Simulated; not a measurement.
Consider the substitution at a C–C bond: `[SiH3]C(Br)C=S` + H–F → `FC([SiH3])Br` + `C=S`.

Calculated with an electronic-structure code (gas phase, PBE0-D4/def2-TZVP geometries, no zero-point term in ΔE). CBS: MP2 limit from def2 TZ/QZ plus the TZ coupled-cluster correction, frozen cores. This one scheme is used for every species. DFT in def2-TZVPP. For Br outer-core shells are correlated without core-valence functions, which leaves a few kJ/mol of doubt a bond. Scalar relativity is left out up to krypton. Each species was taken in one conformer, which may not be the lowest.

`[SiH3]C(Br)C=S`:

Z-matrix (Å, degrees):
```
Si
C 1 1.908
H 1 1.484 2 108.2
H 1 1.482 2 108.1 3 -119.6
H 1 1.482 2 108.0 3 120.1
Br 2 1.957 1 106.4 3 -176.2
C 2 1.472 1 110.5 3 63.1
H 2 1.090 1 109.8 3 -60.3
S 7 1.611 2 124.0 1 -98.3
H 7 1.092 2 115.0 1 78.2
```

H–F:

Z-matrix (Å, degrees):
```
F
H 1 0.920
```

`FC([SiH3])Br`:

Cartesian coordinates in Å:
```
F 1.126 -1.133 -1.088
C 0.120 -0.906 -0.193
Si 0.038 0.928 0.314
Br -1.588 -1.395 -1.002
H 0.240 -1.602 0.639
H 1.349 1.310 0.900
H -1.036 1.067 1.325
H -0.249 1.732 -0.896
```

`C=S`:

Cartesian coordinates in Å:
```
C -0.098 0.032 0.035
S 1.341 -0.440 -0.478
H -0.756 0.655 -0.572
H -0.487 -0.247 1.015
```

```json
{"level": "r2SCAN-D4", "ΔE (kJ/mol)": "86.8"}
{"level": "PBE0-D4", "ΔE (kJ/mol)": "93.3"}
{"level": "ωB97X-V", "ΔE (kJ/mol)": "79.1"}
{"level": "PBE", "ΔE (kJ/mol)": "79.5"}
{"level": "PBE0", "ΔE (kJ/mol)": "85.2"}
{"level": "HF/def2-QZVPP", "ΔE (kJ/mol)": "65.5"}
{"level": "HF/CBS(def2)", "ΔE (kJ/mol)": "65.5"}
{"level": "CCSD/CBS(def2)", "ΔE (kJ/mol)": "93.1"}
```

(1) What does CCSD(T)/CBS give? (Best estimate.)

Largest T1 diagnostic among the species: 0.016.

Results:

(1) The program gave: +97.3 kJ/mol. The listed levels differ from it by -10.5, -4.0, -18.2, -17.8, -12.1, -31.8, -31.8, -4.2 kJ/mol.

The D4 term adds +14.6 kJ/mol with B3LYP and +8.1 kJ/mol with PBE0; it sums over pairs of atoms, weighted by their polarisabilities, and B3LYP, whose exchange is more repulsive, gets the larger term. In def2-TZVPP, CCSD(T) changes the Hartree–Fock value by +27.4 kJ/mol (the triples alone add +4.2 kJ/mol) and MP2 changes it by +47.6 kJ/mol. From PBE to PBE0 (25 % exact exchange), in def2-TZVPP and without D4, ΔE moves by +5.7 kJ/mol.

CCSD(T)/CBS has its own doubt, a few kJ/mol and more with outer-core shells, so smaller differences from it don't rank the levels.

B3LYP here is the variant with VWN-RPA as its local correlation; programs differ in this.

Wall-clock times of runs on species here (2 to 10 atoms): PBE0-D4/def2-TZVPP single point (4 runs), 0.15 to 3.3 s each on 2 to 4 threads; r2SCAN-D4/def2-TZVPP single point (4 runs), 0.5 to 4 s each on 2 to 4 threads; CCSD(T)/def2-QZVPP single point (2 runs), 0.75 to 19 s each on 2 threads; PBE0-D4/def2-TZVP vibrational analysis (3 runs), 1.2 s to 2.5 min each on 2 to 4 threads; MP2/def2-QZVPP single point (2 runs), 16 to 23 s each on 4 threads; CCSD(T)/def2-TZVPP single point (4 runs), 0.25 s to 2.8 min each on 2 to 4 threads. They ran on AMD EPYC 9R14 or Arm Neoverse V1 (where recorded). Some hosts were shared with other jobs. The program was a development build.
